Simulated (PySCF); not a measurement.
Calculation: PySCF 2.14.0 with PBE-D3(BJ)/def2-TZVP // B3LYP-D3(BJ)/def2-TZVP.

```python
import json, numpy as np
from pyscf import gto, dft
from fastk import lowrank_exchange
atoms = """
C     -1.683940    -0.098940    -0.256330
Al     0.000520    -0.352720     0.749760
C      1.684470     0.071520    -0.197950
H     -2.576370    -0.444100     0.266220
H     -1.813220     0.967000    -0.477110
H     -1.622790    -0.621690    -1.217170
H      1.784730    -0.587030    -1.068330
H      1.643740     1.099450    -0.575280
H      2.582840    -0.033490     0.410660
"""
def scf(charge, spin, dm0=None):
    mol = gto.M(atom=atoms, basis='def2-tzvp', ecp={}, charge=charge, spin=spin, verbose=4, max_memory=5040)
    mf = dft.KS(mol, xc='pbe').density_fit(auxbasis="def2-universal-jkfit")
    mf.disp = 'd3bj'
    mf.grids.level = 3
    mf.conv_tol = 1e-8
    mf.max_cycle = 60
    mf.kernel(dm0)
    if not mf.converged:
        mf = mf.newton().run(mf.mo_coeff, mf.mo_occ).undo_soscf()
    return mf
mf = scf(0, 1)
lowrank_exchange(mf)  # same exchange matrices as the stock routine, built faster for response steps
mo, _, stable, _ = mf.stability(return_status=True)
if not stable:
    mf.kernel(mf.make_rdm1(mo, mf.mo_occ))
e, occ = np.ravel(mf.mo_energy), np.ravel(mf.mo_occ)
ev = 27.211386245988
occupied, empty = np.sort(e[occ > 0]) * ev, np.sort(e[occ == 0]) * ev
print("highest occupied levels (eV):", np.round(occupied[-6:], 3))
print("lowest empty levels (eV):", np.round(empty[:6], 3))
res = dict(converged=bool(mf.converged), energy=mf.e_tot, dispersion=float(mf.get_dispersion()) if mf.do_disp() else 0.0, nlc=bool(mf.do_nlc()), nao=mf.mol.nao, cycles=mf.cycles,
           occupied=occupied[-8:].tolist(), empty=empty[:8].tolist(), dipole=mf.dip_moment().tolist(), s2=float(mf.spin_square()[0]),
           mulliken=mf.mulliken_pop(verbose=3)[1].tolist(), meta_lowdin=mf.mulliken_meta(verbose=3)[1].tolist())
res["spin_pop"] = mf.mulliken_spin_pop(verbose=3)[1].tolist()
json.dump(res, open("result.json", "w"))
```

Output (fastk is a local helper that only speeds up exchange builds; the second block of atomic charges is the meta-Löwdin one):

```
nuclear repulsion = 88.7482053783807
number of shells = 59
number of NR pGTOs = 203
number of NR cGTOs = 135
basis = def2-tzvp
ecp = {}

******** <class 'pyscf.df.df_jk.DFUKS'> ********
method = DFUKS
initial guess = minao
damping factor = 0
level_shift factor = 0
DIIS = <class 'pyscf.scf.diis.CDIIS'>
diis_start_cycle = 1
diis_space = 8
diis_damp = 0
SCF conv_tol = 1e-08
SCF conv_tol_grad = None
SCF max_cycles = 60
direct_scf = False
number electrons alpha = 16  beta = 15
XC library pyscf.dft.libxc version 7.1.2
    S. Lehtola, C. Steigemann, M. J. T. Oliveira, and M. A. L. Marques,  SoftwareX 7, 1–5 (2018)
XC functionals = pbe
    J. P. Perdew, K. Burke, and M. Ernzerhof,  Phys. Rev. Lett. 77, 3865 (1996)
    J. P. Perdew, K. Burke, and M. Ernzerhof,  Phys. Rev. Lett. 78, 1396 (1997)
    J. P. Perdew, K. Burke, and M. Ernzerhof,  Phys. Rev. Lett. 77, 3865 (1996)
    J. P. Perdew, K. Burke, and M. Ernzerhof,  Phys. Rev. Lett. 78, 1396 (1997)
radial grids:
    Treutler-Ahlrichs [JCP 102, 346 (1995); DOI:10.1063/1.469408] (M4) radial grids

becke partition: Becke, JCP 88, 2547 (1988); DOI:10.1063/1.454033
grids dens level: 3
symmetrized grids: False
small_rho_cutoff = 0
tot grids = 106264
Calc dispersion correction with DFTD3.
Parameters: xc=pbe, version=d3bj, atm=False
init E= -321.828978637638
  alpha nocc = 16  HOMO = -0.154699554338588  LUMO = -0.0821299879155326
  beta  nocc = 15  HOMO = -0.336633989341085  LUMO = -0.154699554338585

WARN: HOMO -0.154699554338588 >= LUMO -0.154699554338585

cycle= 1 E= -321.858694524684  delta_E= -0.0297  |g|= 0.514  |ddm|= 1.65
  alpha nocc = 16  HOMO = -0.107506192500352  LUMO = -0.032149501710844
  beta  nocc = 15  HOMO = -0.120606887156445  LUMO = -0.0632237076578868
  HOMO = -0.1075061925  LUMO = -0.0632237076579  gap/eV = 1.20499
cycle= 2 E= -321.556814616808  delta_E= 0.302  |g|= 0.855  |ddm|= 1.25
  alpha nocc = 16  HOMO = -0.143850347910664  LUMO = -0.0502173754437898
  beta  nocc = 15  HOMO = -0.240480183870478  LUMO = -0.0942066086173625
  HOMO = -0.143850347911  LUMO = -0.0942066086174  gap/eV = 1.35087
cycle= 3 E= -321.999930686411  delta_E= -0.443  |g|= 0.042  |ddm|= 0.889
  alpha nocc = 16  HOMO = -0.149468040005779  LUMO = -0.0501586941094949
  beta  nocc = 15  HOMO = -0.233768895736191  LUMO = -0.0958583473486634
  HOMO = -0.149468040006  LUMO = -0.0958583473487  gap/eV = 1.45879
cycle= 4 E= -322.001039636523  delta_E= -0.00111  |g|= 0.0198  |ddm|= 0.107
  alpha nocc = 16  HOMO = -0.147563469280286  LUMO = -0.0496371422248245
  beta  nocc = 15  HOMO = -0.233154729299653  LUMO = -0.0933017015182287
  HOMO = -0.14756346928  LUMO = -0.0933017015182  gap/eV = 1.47654
cycle= 5 E= -322.001323894149  delta_E= -0.000284  |g|= 0.00207  |ddm|= 0.0266
  alpha nocc = 16  HOMO = -0.147640240587325  LUMO = -0.0499748578654966
  beta  nocc = 15  HOMO = -0.233560762437797  LUMO = -0.0931915576554587
  HOMO = -0.147640240587  LUMO = -0.0931915576555  gap/eV = 1.48162
cycle= 6 E= -322.001326091129  delta_E= -2.2e-06  |g|= 0.000576  |ddm|= 0.0025
  alpha nocc = 16  HOMO = -0.147611975428454  LUMO = -0.0500006830293813
  beta  nocc = 15  HOMO = -0.233510938459101  LUMO = -0.0930910103294025
  HOMO = -0.147611975428  LUMO = -0.0930910103294  gap/eV = 1.48359
cycle= 7 E= -322.001326197347  delta_E= -1.06e-07  |g|= 0.000197  |ddm|= 0.000624
  alpha nocc = 16  HOMO = -0.147639732648326  LUMO = -0.0500267289643332
  beta  nocc = 15  HOMO = -0.233510359664177  LUMO = -0.093107771055724
  HOMO = -0.147639732648  LUMO = -0.0931077710557  gap/eV = 1.48389
cycle= 8 E= -322.001326208009  delta_E= -1.07e-08  |g|= 0.000154  |ddm|= 0.000379
  alpha nocc = 16  HOMO = -0.147637218101075  LUMO = -0.0500262155450883
  beta  nocc = 15  HOMO = -0.23350460042937  LUMO = -0.0931039947663912
  HOMO = -0.147637218101  LUMO = -0.0931039947664  gap/eV = 1.48392
cycle= 9 E= -322.001326221253  delta_E= -1.32e-08  |g|= 3.42e-05  |ddm|= 0.000152
  alpha nocc = 16  HOMO = -0.147629518984921  LUMO = -0.0500220661211834
  beta  nocc = 15  HOMO = -0.233499389226473  LUMO = -0.0930971067798509
  HOMO = -0.147629518985  LUMO = -0.0930971067799  gap/eV = 1.48390
cycle= 10 E= -322.001326222012  delta_E= -7.59e-10  |g|= 1.12e-05  |ddm|= 7.48e-05
  alpha nocc = 16  HOMO = -0.147634043667761  LUMO = -0.0500267777155408
  beta  nocc = 15  HOMO = -0.233503234463274  LUMO = -0.0931022137569286
  HOMO = -0.147634043668  LUMO = -0.0931022137569  gap/eV = 1.48389
Extra cycle  E= -322.001326222009  delta_E= 2.56e-12  |g|= 1.27e-05  |ddm|= 3.6e-05
converged SCF energy = -322.001326222009  <S^2> = 0.7512029  2S+1 = 2.0012025
uhf_internal: lowest eigs of H = [0.72635381 0.72835217 0.73076083]
<class 'pyscf.df.df_jk.DFUKS'> wavefunction is stable in the internal stability analysis
highest occupied levels (eV): [-9.287 -8.871 -8.514 -6.562 -6.354 -4.017]
lowest empty levels (eV): [-2.533 -2.024 -1.361  0.155  0.342  0.376]
Calc dispersion correction with DFTD3.
Parameters: xc=pbe, version=d3bj, atm=False
Dipole moment(X, Y, Z, Debye): -0.00014,  0.15102, -0.43366
 ** Mulliken atomic charges   ( Nelec_alpha | Nelec_beta ) **
charge of  0C =     -0.53507  (     3.29933      3.23574 )
charge of  1Al =      0.28129  (     6.77886      5.93985 )
charge of  2C =     -0.53484  (     3.29928      3.23556 )
charge of  3H =      0.13837  (     0.42934      0.43229 )
charge of  4H =      0.12722  (     0.44075      0.43203 )
charge of  5H =      0.12875  (     0.44117      0.43008 )
charge of  6H =      0.12740  (     0.44097      0.43163 )
charge of  7H =      0.12848  (     0.44100      0.43052 )
charge of  8H =      0.13842  (     0.42929      0.43229 )
 ** Mulliken pop alpha/beta on meta-lowdin orthogonal AOs **
 ** Mulliken atomic charges   ( Nelec_alpha | Nelec_beta ) **
charge of  0C =     -0.64914  (     3.36629      3.28285 )
charge of  1Al =      0.51318  (     6.64327      5.84355 )
charge of  2C =     -0.64911  (     3.36632      3.28279 )
charge of  3H =      0.13168  (     0.43268      0.43565 )
charge of  4H =      0.13126  (     0.43838      0.43036 )
charge of  5H =      0.12961  (     0.44099      0.42940 )
charge of  6H =      0.13078  (     0.43910      0.43012 )
charge of  7H =      0.13012  (     0.44026      0.42962 )
charge of  8H =      0.13163  (     0.43270      0.43567 )
 ** Mulliken Spin Density (per atom)  **
spin density of  0 C =      0.06359
spin density of  1 Al =      0.83901
spin density of  2 C =      0.06372
spin density of  3 H =     -0.00295
spin density of  4 H =      0.00872
spin density of  5 H =      0.01109
spin density of  6 H =      0.00934
spin density of  7 H =      0.01048
spin density of  8 H =     -0.00299
```

Cost: roughly 90 core-seconds.
